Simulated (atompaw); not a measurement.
# How hard is this Tb PAW (atompaw) potential?

```json
{
 "Element": "Tb",
 "Generator": "atompaw 4.2.0.5",
 "Type": "PAW",
 "Functional": "PBE",
 "Relativity": "scalar-relativistic",
 "Frozen core": "[Kr] 4d10",
 "Valence charge": "19",
 "Reference configuration": "4f8 5s2 5p6 5d1 6s2 6p0",
 "Partial waves": "5s (bound): rc 1.80 bohr; 6s (bound): rc 2.60 bohr; 5p (bound): rc 2.10 bohr; 6p (bound, empty): rc 2.25 bohr; 5d (bound): rc 2.60 bohr; 5d channel at 1.85 Ry: rc 2.60 bohr; 4f (bound): rc 0.95 bohr; 4f channel at 0.35 Ry: rc 0.95 bohr",
 "Local potential": "bessel scheme, radius 2.15 bohr",
 "Core correction": "smooth core density matched at 1.45 bohr",
 "Augmentation charge": "gaussian compensation charge, radius 2.00 bohr; PAW radius 2.60 bohr; waves and projectors: custom rrkj gramschmidtortho"
}
```

The pseudo-atom Hamiltonian at the reference potential is diagonalised in spherical Bessel functions j_l(qr) that vanish at 20 bohr, with q² up to the cutoff. All-electron valence levels (Ry): 5s -3.7686, 6s -0.3083, 5p -2.0498, 6p -0.0979, 5d -0.1781, 4f -0.6593.

Q: How do the lowest levels (Ry) of each channel move with the cutoff, and are there ghosts?

A:

```
cutoff (Ry)     s #1     s #2     s #3     p #1     p #2    p #3     d #1     f #1    f #2  Σ f·Δε (mRy)
          8  -3.7165  -0.2711   0.0050  -1.9623  -0.0814  0.0507  -0.1602   0.0963  0.2066        6764.9
         15  -3.7659  -0.3075  -0.0006  -2.0469  -0.0932  0.0467  -0.1778   0.0962  0.2064        6067.7
         25  -3.7684  -0.3082  -0.0007  -2.0495  -0.0978  0.0453  -0.1781   0.0962  0.2063        6045.5
         35  -3.7685  -0.3083  -0.0007  -2.0498  -0.0978  0.0452  -0.1781   0.0962  0.2063        6043.1
         50  -3.7686  -0.3083  -0.0007  -2.0498  -0.0979  0.0452  -0.1781   0.0962  0.2061        6042.8
         70  -3.7686  -0.3083  -0.0007  -2.0498  -0.0979  0.0452  -0.1782   0.0961  0.2049        6042.1
        100  -3.7686  -0.3083  -0.0007  -2.0498  -0.0979  0.0452  -0.1782  -0.4370  0.0963        1776.5
        140  -3.7686  -0.3083  -0.0007  -2.0498  -0.0979  0.0452  -0.1782  -0.6503  0.0963          70.6
        180  -3.7686  -0.3083  -0.0007  -2.0498  -0.0979  0.0452  -0.1782  -0.6561  0.0963          24.4
        260  -3.7686  -0.3083  -0.0007  -2.0498  -0.0979  0.0452  -0.1782  -0.6588  0.0963           2.2
        400  -3.7686  -0.3083  -0.0007  -2.0498  -0.0979  0.0452  -0.1782  -0.6591  0.0963           0.0
```

Result: no extra level below or beside the all-electron valence levels (s, p, d, f tested); 10 mRy is reached at 230 Ry and 1 mRy at over 300 Ry.

Run time: the atompaw run behind this needed 17 s (wall time) on one thread (processor not recorded).
